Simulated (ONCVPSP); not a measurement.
Plane-wave convergence, ONCV potential for berkelium (Bk)

* Element: berkelium (Bk)
* Generator: ONCVPSP 4.0.1
* Type: optimised norm-conserving Vanderbilt (ONCV)
* Functional: PBE
* Relativity: scalar-relativistic
* Frozen core: [Xe] 4f14 5d10
* Valence charge: 19
* Reference configuration: 5f9 6s2 6p6 (charge +2)
* Partial waves: 6s: rc 1.95 bohr, ncon 4, nbas 7, qcut 6.6 1/bohr, 2 projectors, debl 1.6 Ha; 6p: rc 2.55 bohr, ncon 4, nbas 7, qcut 6.7 1/bohr, 3 projectors, debl 3.5 Ha; d scattering state at 0.4 Ha: rc 2.50 bohr, ncon 4, nbas 8, qcut 3.3 1/bohr, 2 projectors, debl 3.8 Ha; 5f: rc 1.15 bohr, ncon 4, nbas 9, qcut 8.3 1/bohr, 2 projectors, debl 3.9 Ha
* Local potential: polynomial inside 0.90 bohr (lpopt 5, dvloc0 -1 Ha)
* Core correction: Teter function, fcfact 1.75, rcfact 1.35

In the s channel the program set the typed energies aside and used -2.521, 0.250 Ha. In the d channel the program set the typed energies aside and used 0.050, 3.850 Ha.

Q: For each optimised wave give the share of its norm inside rc, the residual kinetic energy above qcut (Ha) and the cutoffs (Ha) for errors of 10, 1, 0.1 and 0.01 mHa per electron.

A:

```json
{"wave": "6s", "norm inside rc": "0.918", "residual KE": "1.8e-06", "10 mHa": "12.2", "1 mHa": "15.5", "0.1 mHa": "18.2", "0.01 mHa": "20.1"}
{"wave": "s projector 2", "norm inside rc": "0.062", "residual KE": "4.0e-06", "10 mHa": "10.9", "1 mHa": "15.1", "0.1 mHa": "18.3", "0.01 mHa": "20.7"}
{"wave": "6p", "norm inside rc": "0.926", "residual KE": "2.8e-08", "10 mHa": "4.4", "1 mHa": "11.1", "0.1 mHa": "14.5", "0.01 mHa": "17.1"}
{"wave": "p projector 2", "norm inside rc": "0.130", "residual KE": "9.3e-08", "10 mHa": "8.4", "1 mHa": "14.1", "0.1 mHa": "17.1", "0.01 mHa": "19.0"}
{"wave": "p projector 3", "norm inside rc": "0.080", "residual KE": "2.2e-05", "10 mHa": "13.3", "1 mHa": "17.8", "0.1 mHa": "20.8", "0.01 mHa": "25.2"}
{"wave": "d projector 1", "norm inside rc": "0.190", "residual KE": "1.6e-03", "10 mHa": "4.2", "1 mHa": "5.8", "0.1 mHa": "15.2", "0.01 mHa": "34.2"}
{"wave": "d projector 2", "norm inside rc": "0.102", "residual KE": "2.8e-01", "10 mHa": "7.2", "1 mHa": "10.5", "0.1 mHa": "20.4", "0.01 mHa": "35.2"}
{"wave": "5f", "norm inside rc": "0.539", "residual KE": "1.1e-01", "10 mHa": "162.4", "1 mHa": "259.0", "0.1 mHa": "325.5", "0.01 mHa": "474.7"}
{"wave": "f projector 2", "norm inside rc": "0.049", "residual KE": "5.6e-02", "10 mHa": "43.2", "1 mHa": "84.1", "0.1 mHa": "241.3", "0.01 mHa": "340.2"}
```

The occupied waves need 259 Ha and 326 Ha for 1 and 0.1 mHa. Note: ghosts flagged at negative energy: s at -648.2 eV, p at -131.0 eV; GHOST(+) flagged for d at 5.8 eV, s at 165.6 eV. A true bound ghost makes a file unfit for plane-wave use.

Timing: the ONCVPSP run behind this took 11 s on one thread (processor not recorded).
